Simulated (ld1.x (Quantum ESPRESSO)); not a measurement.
**Building the TM semilocal potential for lawrencium (Lr) (PBEsol, scalar-relativistic).**

```
Element                 : Lr
Generator               : ld1.x (Quantum ESPRESSO) 7.5
Type                    : norm-conserving Troullier–Martins (semilocal form)
Functional              : PBEsol
Relativity              : scalar-relativistic
Frozen core             : [Xe] 4f14 5d10
Valence charge          : 25
Reference configuration : 5f14 6s2 6p6 6d0 7s2 7p1
Partial waves           : 6s (bound): rc 1.55 bohr; 6p (bound): rc 1.80 bohr; 5f (bound): rc 0.75 bohr; 6d (bound, empty): rc 2.50 bohr
Local potential         : the d channel
Core correction         : none
```

Occupied shells without a wave of their own: 7p, 7s. They enter only through the test configuration that unscreens the potential.

* Cutoffs needed: over 300 Ry and over 300 Ry (the cutoffs (Ry, on a coarse ladder) from which the occupation-weighted sum of valence levels, in a spherical-Bessel basis at the reference potential, stays within 10 and 1 mRy of its value at 400 Ry)
* Ghost test: no extra level below or beside the all-electron valence levels (s, p, f, d tested); the semilocal form is local in each channel, so this says nothing of the separable form that plane-wave codes build from it (spherical-Bessel basis up to 400 Ry, 20 bohr box)
* Configuration tests: no test is counted, since the test run did not reproduce the reference configuration

The calculation behind this needed 7.9 s of wall time on one thread (processor not recorded).
